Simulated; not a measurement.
`BB(C)C` + `N[SiH3]` → `CB(C)N[SiH3]` + BH₃ at 298.15 K and 1 bar (cleavage of the B–B bond).

Program: an electronic-structure code. Geometries: PBE0-D4/def2-TZVP. ΔE: electronic, gas phase. CBS: MP2 limit from def2 TZ/QZ plus the TZ coupled-cluster correction, frozen cores. This one scheme is used for every species. One conformer a species, not always the lowest.

```csv
species,CCSD(T)/CBS energy (Eh),H − E (kJ/mol),S (J/(mol·K))
`BB(C)C`,-130.47941,273.0,320.8
`N[SiH3]`,-346.80422,145.7,264.3
`CB(C)N[SiH3]`,-450.78486,339.5,374.3
BH₃,-26.55200,78.7,188.3
```

H − E and S are ideal-gas, rigid-rotor, harmonic terms from PBE0-D4/def2-TZVP, for one conformer and one mirror image of each species. 1 Eh = 2625.50 kJ/mol, R = 8.31446 J/(mol·K).

Problem. By hand: ΔE, ΔH, ΔS and ΔG.

Solution. ΔE = (-450.78486) + (-26.55200) − (-130.47941) − (-346.80422) = -0.05323 Eh = -139.8 kJ/mol. Δ(H − E) = 339.5 + 78.7 − 273.0 − 145.7 = -0.5, so ΔH = -140.3 kJ/mol. ΔS = 374.3 + 188.3 − 320.8 − 264.3 = -22.5 J/(mol·K). ΔG = -140.3 − 298.15 × (-22.5)/1000 = -133.6 kJ/mol.

Problem. By hand: the equilibrium constant, and the temperature at which ΔG would vanish if ΔH and ΔS stayed fixed.

Solution. log₁₀ K = −ΔG/(RT ln 10) = 23.4. ΔG = 0 at ΔH/ΔS = 6236 K, far beyond where these terms or the molecules hold.

ΔH outweighs TΔS. A doubt of 5 kJ/mol in ΔE shifts log₁₀ K by 0.9 here. Other conformers and mirror images would add mixing entropy, several J/(mol·K) or more a flexible species. Modes under 60 cm⁻¹, often nearly free rotors, make the harmonic entropy too high. These are equilibria of isolated gas molecules and say nothing of rates. Largest T1 diagnostic: 0.011 (customary marks: 0.02 for closed shells, 0.045 for open ones).

Wall-clock times of runs on species here (4 to 15 atoms): PBE0-D4/def2-TZVP relaxation (4 runs), 2 to 67 s each; PBE0-D4/def2-TZVP vibrational analysis (4 runs), 3.5 s to 4.8 min each. They ran on 2 to 4 threads of Arm Neoverse V2 (where recorded). Some hosts were shared, so the times are rough. The program was a development build.
